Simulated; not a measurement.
Values are calculated unless marked as measured or tabulated.
All-electron atom: Cs4+ in [Kr] 4d10 5s2 5p3 (the NIST ground configuration). Level of theory: Dirac Kohn-Sham, PBE, spin-unpolarised, spherical densities, point nucleus; open shells fill j = l - 1/2 first (a radial shooting solver on a logarithmic mesh with Libxc functionals).

Normalised radial functions P(r) = r R(r) (large component), r in bohr:

r	5s1/2
0.002422	0.0624
0.003672	0.0845
0.00561	0.1101
0.008505	0.1326
0.01289	0.1402
0.01954	0.1121
0.02986	0.0237
0.04527	-0.1160
0.06862	-0.2242
0.1049	-0.1356
0.159	0.1776
0.241	0.3231
0.3653	-0.1055
0.5582	-0.5026
0.8461	0.0659
1.283	0.8537
1.96	0.7505
2.971	0.2231
4.504	0.0186

5s1/2: eigenvalue -65.742 eV, 4 radial nodes at r = 0.0323, 0.128, 0.340, 0.821 bohr, <r> = 1.64 bohr, 90 % of the charge inside 2.34 bohr.

The calculation behind this took 0.27 s of wall time on one thread (processor not recorded).
